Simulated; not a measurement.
Rn27+, 59 electrons, occupied as [Kr] 4d10 4f13.

Calculated with a radial shooting solver on a logarithmic mesh with Libxc functionals: scalar-relativistic Kohn-Sham, LDA (Slater exchange, Perdew-Wang correlation), spin-polarised, spherical densities, finite nucleus; open shells are filled with parallel spins first (spin-orbit coupling, left out, can overturn this in heavy ions); Fermi nuclear charge, rms radius 5.6915 fm.

Energy parts (hartree):
part                       energy
total                 -23212.1607
kinetic                26627.3534
electron-nucleus      -56556.5940
Hartree                 7095.1594
exchange-correlation    -378.0795

Orbitals (lengths in bohr, moments of r in powers of bohr):
orbital,occ.,eigenvalue (hartree),<r^4>,<r^2>,<1/r>
1s up,1,-3647.617,2.790e-07,0.0003157,109.1
1s down,1,-3647.617,2.790e-07,0.0003157,109.1
2s up,1,-687.3288,0.00003938,0.004755,25.69
2s down,1,-687.3264,0.00003938,0.004755,25.69
2p up,3,-587.6528,0.00003371,0.004117,22.18
2p down,3,-587.6508,0.00003371,0.004117,22.18
3s up,1,-189.1863,0.001395,0.03044,9.523
3s down,1,-189.1466,0.001394,0.03043,9.524
3p up,3,-160.9655,0.001588,0.03187,8.518
3p down,3,-160.9246,0.001587,0.03186,8.519
3d up,5,-133.8941,0.001214,0.02639,7.965
3d down,5,-133.8618,0.001213,0.02638,7.966
4s up,1,-65.07644,0.02807,0.1404,4.176
4s down,1,-65.01752,0.02809,0.1404,4.175
4p up,3,-55.68702,0.03699,0.1599,3.746
4p down,3,-55.63120,0.03703,0.1599,3.744
4d up,5,-45.40006,0.04509,0.1724,3.408
4d down,5,-45.34551,0.04516,0.1725,3.407
4f up,7,-34.24746,0.04879,0.1690,3.096
4f down,6,-34.18811,0.04896,0.1693,3.095
5s up,0,-30.88729,0.3625,0.5179,2.072
5s down,0,-30.85915,0.3632,0.5184,2.071
5p up,0,-27.43293,0.4867,0.5986,1.891
5p down,0,-27.40811,0.4879,0.5993,1.890

The highest occupied level is 4f down at -930.31 eV. Summed over all electrons, <r^2> = 5.714 bohr^2, which gives a Langevin (diamagnetic) susceptibility term of -4.53 x 10^-6 cm^3/mol.

Cost: the run behind this took 0.28 s (wall time) on one thread of Arm Neoverse N1. The host was shared with other jobs.
